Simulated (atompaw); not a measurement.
## How hard is this Au (Z = 79) PAW (atompaw) potential?

* Element: Au (Z = 79)
* Generator: atompaw 4.2.0.5
* Type: PAW
* Functional: PBE
* Relativity: scalar-relativistic
* Frozen core: [Xe] 4f14
* Valence charge: 11
* Reference configuration: 5d10 6s1 6p0
* Partial waves: 6s (bound): rc 3.00 bohr; 6s channel at 1.7 Ry: rc 3.00 bohr; 6p (bound, empty): rc 3.00 bohr; 6p channel at 0.3 Ry: rc 3.00 bohr; 5d (bound): rc 3.00 bohr; 5d channel at 2.1 Ry: rc 3.00 bohr
* Local potential: bessel scheme, radius 2.40 bohr
* Core correction: smooth core density matched at 2.60 bohr
* Augmentation charge: gaussian compensation charge, radius 2.25 bohr; PAW radius 3.00 bohr; waves and projectors: custom rrkj gramschmidtortho

The pseudo-atom Hamiltonian at the reference potential is diagonalised in spherical Bessel functions j_l(qr) that vanish at 20 bohr, with q² up to the cutoff. All-electron valence levels (Ry): 6s -0.4235, 6p -0.0566, 5d -0.5055.

Question: How do the lowest levels (Ry) of each channel move with the cutoff, and are there ghosts?

Answer:

| cutoff (Ry) | s #1 | p #1 | d #1 | f #1 | f #2 | Σ f·Δε (mRy) |
| --- | --- | --- | --- | --- | --- | --- |
| 8 | -0.4235 | -0.0565 | -0.4906 | 0.1145 | 0.2429 | 148.8 |
| 10 | -0.4235 | -0.0565 | -0.5039 | 0.1145 | 0.2429 | 15.9 |
| 12 | -0.4235 | -0.0565 | -0.5052 | 0.1145 | 0.2429 | 2.6 |
| 15 | -0.4235 | -0.0565 | -0.5052 | 0.1145 | 0.2429 | 2.3 |
| 18 | -0.4235 | -0.0565 | -0.5054 | 0.1145 | 0.2429 | 0.5 |
| 21 | -0.4235 | -0.0565 | -0.5054 | 0.1145 | 0.2429 | 0.2 |
| 25 | -0.4235 | -0.0565 | -0.5054 | 0.1145 | 0.2429 | 0.2 |
| 400 | -0.4235 | -0.0565 | -0.5055 | 0.1145 | 0.2429 | 0.0 |

Result: no extra level below or beside the all-electron valence levels (s, p, d, f tested); 10 mRy is reached at 12 Ry and 1 mRy at 18 Ry.

The atompaw run behind this took 14 s (wall time) on one thread (processor not recorded).
